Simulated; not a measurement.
Values are calculated unless marked as measured or tabulated.
Q: At2+, 83 electrons, occupied as [Hg] 6p3. Code: a radial shooting solver on a logarithmic mesh with Libxc functionals. Model: scalar-relativistic Kohn-Sham, r2SCAN, spin-polarised, spherical densities, finite nucleus; open shells are filled with parallel spins first (spin-orbit coupling, left out, can overturn this in heavy ions); meta-GGA in the generalised Kohn-Sham scheme; Fermi nuclear charge, rms radius 5.5391 fm; hard spherical wall at 20 bohr. Some entries of the table are withheld. Estimate them.

| orbital | occ. | eigenvalue (hartree) | <r> (bohr) |
|---|---|---|---|
| 1s up | 1 | -3527.614 | 0.01529 |
| 1s down | 1 | -3527.610 | 0.01529 |
| 2s up | 1 | -641.2991 | 0.06430 |
| 2s down | 1 | -641.2987 | 0.06430 |
| 2p up | 3 | -545.5961 | 0.05883 |
| 2p down | 3 | -545.5941 | 0.05883 |
| 3s up | 1 | -157.4736 | 0.1658 |
| 3s down | 1 | -157.4724 | 0.1658 |
| 3p up | 3 | -130.2109 | 0.1684 |
| 3p down | 3 | -130.2093 | 0.1684 |
| 3d up | 5 | -103.5770 | 0.1529 |
| 3d down | 5 | -103.5753 | 0.1529 |
| 4s up | 1 | -37.90783 | 0.3632 |
| 4s down | 1 | -37.90443 | 0.3632 |
| 4p up | 3 | -28.94302 | 0.3880 |
| 4p down | 3 | -28.93960 | 0.3880 |
| 4d up | 5 | -18.89768 | 0.4062 |
| 4d down | 5 | -18.89374 | 0.4062 |
| 4f up | 7 | -7.92857 | 0.4179 |
| 4f down | 7 | -7.92405 | 0.4178 |
| 5s up | 1 | -7.67911 | 0.7907 |
| 5s down | 1 | -7.66865 | 0.7914 |
| 5p up | 3 | -5.09592 | 0.8959 |
| 5p down | 3 | -5.08923 | 0.8960 |
| 5d up | 5 | -2.19410 | 1.123 |
| 5d down | 5 | -2.17951 | 1.111 |
| 6s up | 1 | (1) | 1.909 |
| 6s down | 1 | (2) | 1.864 |
| 6p up | 3 | (3) | 2.335 |
| 6p down | 0 | (4) | 2.308 |
| 7s up | 0 | -0.37600 | 4.325 |
| 6d up | 0 | -0.36226 | 3.467 |

A: 
(1) 6s up eigenvalue (hartree): -1.43043
(2) 6s down eigenvalue (hartree): -1.31993
(3) 6p up eigenvalue (hartree): -0.90117
(4) 6p down eigenvalue (hartree): -0.76465

The run behind this took 0.36 s of wall time on one thread (processor not recorded).
